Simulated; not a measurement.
Geometry optimisation, DFT PBE-D3(BJ), scalar-relativistic, plane waves, PAW.

Input file:

```yaml
crystal:
  lattice:
    - [11.518769, 0.0, 0.0]
    - [5.759385, 9.975547, 0.0]
    - [0.0, 0.0, 16.418765]
  atoms:
    - { symbol: H, position: [0.11111111, 0.11111111, 0.06090592] }
    - { symbol: H, position: [0.44444446, 0.11111111, 0.06090592] }
    - { symbol: H, position: [0.77777781, 0.11111111, 0.06090592] }
    - { symbol: H, position: [0.11111111, 0.44444444, 0.06090592] }
    - { symbol: H, position: [0.44444445, 0.44444444, 0.06090592] }
    - { symbol: H, position: [0.7777778, 0.44444444, 0.06090592] }
    - { symbol: H, position: [0.1111111, 0.77777778, 0.06090592] }
    - { symbol: H, position: [0.44444445, 0.77777778, 0.06090592] }
    - { symbol: H, position: [0.77777779, 0.77777778, 0.06090592] }
    - { symbol: Si, position: [0.11111111, 0.11111111, 0.1522648] }
    - { symbol: Si, position: [0.44444446, 0.11111111, 0.1522648] }
    - { symbol: Si, position: [0.77777781, 0.11111111, 0.1522648] }
    - { symbol: Si, position: [0.11111111, 0.44444444, 0.1522648] }
    - { symbol: Si, position: [0.44444445, 0.44444444, 0.1522648] }
    - { symbol: Si, position: [0.7777778, 0.44444444, 0.1522648] }
    - { symbol: Si, position: [0.1111111, 0.77777778, 0.1522648] }
    - { symbol: Si, position: [0.44444445, 0.77777778, 0.1522648] }
    - { symbol: Si, position: [0.77777779, 0.77777778, 0.1522648] }
    - { symbol: Si, position: [-0.11111112, 0.22222222, 0.2] }
    - { symbol: Si, position: [0.22222223, 0.22222222, 0.2] }
    - { symbol: Si, position: [0.55555557, 0.22222222, 0.2] }
    - { symbol: Si, position: [-0.11111113, 0.55555555, 0.2] }
    - { symbol: Si, position: [0.22222222, 0.55555555, 0.2] }
    - { symbol: Si, position: [0.55555557, 0.55555555, 0.2] }
    - { symbol: Si, position: [-0.11111114, 0.88888889, 0.2] }
    - { symbol: Si, position: [0.22222221, 0.88888889, 0.2] }
    - { symbol: Si, position: [0.55555556, 0.88888889, 0.2] }
    - { symbol: Si, position: [-0.11111112, 0.22222222, 0.34320559] }
    - { symbol: Si, position: [0.22222223, 0.22222222, 0.34320559] }
    - { symbol: Si, position: [0.55555557, 0.22222222, 0.34320559] }
    - { symbol: Si, position: [-0.11111113, 0.55555555, 0.34320559] }
    - { symbol: Si, position: [0.22222222, 0.55555555, 0.34320559] }
    - { symbol: Si, position: [0.55555557, 0.55555555, 0.34320559] }
    - { symbol: Si, position: [-0.11111114, 0.88888889, 0.34320559] }
    - { symbol: Si, position: [0.22222221, 0.88888889, 0.34320559] }
    - { symbol: Si, position: [0.55555556, 0.88888889, 0.34320559] }
    - { symbol: Si, position: [0.0, 0.0, 0.39094079] }
    - { symbol: Si, position: [0.33333335, 0.0, 0.39094079] }
    - { symbol: Si, position: [0.66666669, 0.0, 0.39094079] }
    - { symbol: Si, position: [-1.0e-08, 0.33333333, 0.39094079] }
    - { symbol: Si, position: [0.33333334, 0.33333333, 0.39094079] }
    - { symbol: Si, position: [0.66666669, 0.33333333, 0.39094079] }
    - { symbol: Si, position: [-1.0e-08, 0.66666667, 0.39094079] }
    - { symbol: Si, position: [0.33333333, 0.66666667, 0.39094079] }
    - { symbol: Si, position: [0.66666668, 0.66666667, 0.39094079] }
    - { symbol: Ge, position: [0.66666669, 0.33333333, 0.53467876], spin: 1.0 }
    - { symbol: H, position: [0.40740741, 0.51851852, 0.37205995] }
    - { symbol: H, position: [0.61468329, 0.25848982, 0.6049642] }
magnetization:
  spin_polarized: true
basis:
  ecutwfc: 420.0
kpoints:
  mp_grid: { grid: [1, 1, 1] }
hamiltonian:
  xc: pbe
  dispersion: d3bj
  pseudopotentials: { kind: paw, paw: { folder: soft_1 } }
scf:
  occupations: { method: gaussian, width: 0.02 }
  lower_state_search: "off"
relax:
  f_tol: 0.03
  max_steps: 60
  adjacent_minimum: "off"
  constraints:
    - { sites: [0, 1, 2, 3, 4, 5, 6, 7, 8, 9, 10, 11, 12, 13, 14, 15, 16, 17] }
```

Command:

```bash
$ dft run input.yaml --threads 4 --pin off --max-ram 10240MiB --backend cpu --events-out ev --progress --plain --runs-dir out
```

Task: Where does it end, and by what steps?

Result: The run converged. The force dipped under the threshold on the way, but the program's further checks kept it going. Limits of this set-up: coarse k mesh, thin slab, slab without dipole correction, a typed lattice constant that wasn't relaxed here. After 54 steps the energy has fallen by 4.846 eV; H48 moved furthest, 4.51 Å. Parted: Ge46–H48 (1.72 → 2.77 Å). Joined: Si28–Ge46 (3.85 → 2.72 Å), Si37–H48 (5.26 → 1.50 Å), Si40–Ge46 (4.51 → 2.53 Å).

| step | energy less start (eV) | largest force component (eV/Å) | accepted |
| --- | --- | --- | --- |
| 0 | 0.0000 | 1.738 | yes |
| 2 | -1.5939 | 0.684 | yes |
| 4 | -2.0606 | 0.314 | yes |
| 6 | -2.2133 | 0.337 | yes |
| 8 | -2.3399 | 0.265 | yes |
| 10 | -2.5688 | 0.581 | yes |
| 12 | -2.9234 | 0.466 | yes |
| 14 | -3.0962 | 0.259 | yes |
| 16 | -3.1380 | 0.111 | yes |
| 18 | -3.1840 | 0.127 | yes |
| 20 | -3.2579 | 0.175 | yes |
| 22 | -3.3580 | 0.235 | yes |
| 24 | -3.4868 | 0.306 | yes |
| 26 | -3.6360 | 0.314 | yes |
| 28 | -3.7986 | 0.256 | yes |
| 30 | -3.8783 | 0.155 | yes |
| 32 | -3.8999 | 0.031 | yes |
| 34 | -3.9026 | 0.027 | yes |
| 36 | -3.9035 | 0.018 | yes |
| 38 | -3.9065 | 0.030 | yes |
| 40 | -4.2850 | 0.762 | yes |
| 42 | -4.6387 | 0.860 | yes |
| 44 | -4.7663 | 0.234 | yes |
| 46 | -4.8297 | 0.158 | yes |
| 48 | -4.8413 | 0.084 | yes |
| 50 | -4.8461 | 0.037 | yes |
| 52 | -4.8461 | 0.037 | yes |
| 54 | -4.8463 | 0.002 | yes |

```xyz
48
Lattice="11.5188 0.0000 0.0000 5.7594 9.9755 0.0000 0.0000 0.0000 16.4188" Properties=species:S:1:pos:R:3
H 1.920 1.108 1.000
H 5.759 1.108 1.000
H 9.599 1.108 1.000
H 3.840 4.434 1.000
H 7.679 4.434 1.000
H 11.519 4.434 1.000
H 5.759 7.759 1.000
H 9.599 7.759 1.000
H 13.439 7.759 1.000
Si 1.920 1.108 2.500
Si 5.759 1.108 2.500
Si 9.599 1.108 2.500
Si 3.840 4.434 2.500
Si 7.679 4.434 2.500
Si 11.519 4.434 2.500
Si 5.759 7.759 2.500
Si 9.599 7.759 2.500
Si 13.439 7.759 2.500
Si 0.002 2.207 3.143
Si 3.824 2.225 3.307
Si 7.694 2.224 3.293
Si 1.922 5.538 3.237
Si 5.744 5.533 3.230
Si 9.615 5.534 3.233
Si 3.839 8.863 3.212
Si 7.677 8.880 3.225
Si 11.517 8.873 3.228
Si -0.022 2.161 5.441
Si 3.739 2.256 5.713
Si 7.751 2.255 5.683
Si 1.852 5.527 5.583
Si 5.673 5.477 5.573
Si 9.721 5.491 5.563
Si 3.799 8.818 5.545
Si 7.692 8.921 5.558
Si 11.499 8.940 5.575
Si -0.035 -0.049 6.280
Si 3.812 0.028 6.318
Si 7.690 0.008 6.251
Si 1.762 3.352 6.440
Si 5.743 3.295 6.295
Si 9.726 3.338 6.450
Si 3.780 6.609 6.253
Si 7.695 6.607 5.591
Si 11.528 6.725 6.267
Ge 11.523 2.641 8.115
H 7.683 6.623 4.063
H 11.479 -0.109 7.783
```

Whether the end is a true minimum wasn't checked by a vibrational analysis.

The run took 9.4 min on 4 threads of Arm Neoverse V2, on a shared host, peak memory 2.1 GiB.
